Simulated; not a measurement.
Results of a calculation; reference values are marked as such.
Species: At XXXI. Configuration: [Kr] 4d10 4f9 (the NIST ground configuration).

Level of theory: non-relativistic Kohn-Sham, PBE, spin-polarised, spherical densities, point nucleus; open shells are filled with parallel spins first (spin-orbit coupling, left out, can overturn this in heavy ions); relativity is left out, which matters for an element this heavy (a radial shooting solver on a logarithmic mesh with Libxc functionals).

Energy parts (Ry):
| part | energy |
|---|---|
| total | -41676.3974 |
| kinetic | 41669.7167 |
| electron-nucleus | -95048.2516 |
| Hartree | 12394.6378 |
| exchange-correlation | -692.5003 |

Orbitals (lengths in bohr, moments of r in powers of bohr; <r^-3> diverges for s and p1/2; r(max) is where P^2 peaks):
orbital  occ.  eigenvalue (Ry)       <r^4>   r(max)  <r^-3>  <1/r>
1s down     1        -6330.313   4.513e-07  0.01182       -  84.45
1s up       1        -6330.312   4.513e-07  0.01182       -  84.45
2s up       1        -1135.257  0.00007161  0.06408       -  19.95
2s down     1        -1135.226  0.00007158  0.06408       -  19.95
2p up       3        -1097.472  0.00004461  0.04965   21960  19.99
2p down     3        -1097.454  0.00004460  0.04964   21960  19.99
3s up       1        -328.3916    0.002339   0.1740       -  7.811
3s down     1        -327.8235    0.002333   0.1739       -  7.820
3p up       3        -310.3255    0.002046   0.1633    4899  7.770
3p down     3        -309.8135    0.002039   0.1632    4911  7.778
3d up       5        -276.6423    0.001330   0.1278   881.5  7.706
3d down     5        -276.2809    0.001323   0.1277   883.6  7.714
4s up       1        -124.9829     0.04205   0.3775       -  3.603
4s down     1        -124.4040     0.04229   0.3778       -  3.595
4p up       3        -116.8538     0.04299   0.3742    1321  3.534
4p down     3        -116.2718     0.04327   0.3745    1313  3.525
4d up       5        -101.8890     0.04362   0.3611   220.5  3.399
4d down     5        -101.2859     0.04403   0.3615   218.8  3.389
4f up       7        -81.81348     0.03979   0.3057   56.34  3.187
4f down     2        -81.11962     0.04052   0.3065   56.05  3.179
5s up       0        -64.37936      0.4518   0.7243       -  1.922
5s down     0        -64.13945      0.4557   0.7260       -  1.916
5p up       0        -60.78505      0.4916   0.7366   456.6  1.873
5p down     0        -60.55003      0.4961   0.7384   453.0  1.867
5d up       0        -54.33688      0.5762   0.7591   74.73  1.779
5d down     0        -54.10715      0.5825   0.7613   74.13  1.773
5f up       0        -46.25345      0.7085   0.7843   18.60  1.638
5f down     0        -46.02356      0.7193   0.7875   18.55  1.634

The highest occupied level is 4f down at -1103.7 eV. For comparison, the ionisation energy in NIST's Atomic Spectra Database is 1120 eV (theoretical). In exact Kohn-Sham theory the highest level is minus the ionisation energy, but local and semilocal functionals leave it too shallow, through self-interaction and a potential that decays too fast; potentials with the right tail come closer. Virial ratio -V/T = 2.00016. The electron density at the nucleus is 4.416e+05 e/bohr^3.

The run behind this needed 0.21 s of wall time on one thread (processor not recorded).
